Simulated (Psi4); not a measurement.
BaF2, triplet, at the geometry of the source list (a higher spin typed on purpose: for a closed-shell molecule this is an excited state) (core potentials on Ba), with bond 3-1 at 1.8 times its length.

The Psi4 input:
```
memory 2 GB

molecule {
0 3
Ba   -0.00000000   -0.00000000   -0.00000000
F    -0.26440000    1.57390000   -1.38310000
F     0.47592000   -2.83302000    2.48958000
}

set {
  basis def2-svp
  reference uhf
  stability_analysis follow
  scf_type pk
}

energy('scf')
print_variables()
```

Problem. What does this run give for the total energy, <S^2>, dipole moment, number of basis functions, nuclear repulsion energy?

Solution. 
| Quantity | Value |
|---|---|
| total energy | -223.790617 Ha |
| <S^2> | 2.003 |
| dipole moment | 3.65 D |
| number of basis functions | 58 |
| nuclear repulsion energy | 42.3287 Eh |

These values belong to the state on which the SCF converged, which isn't shown to be the lowest.
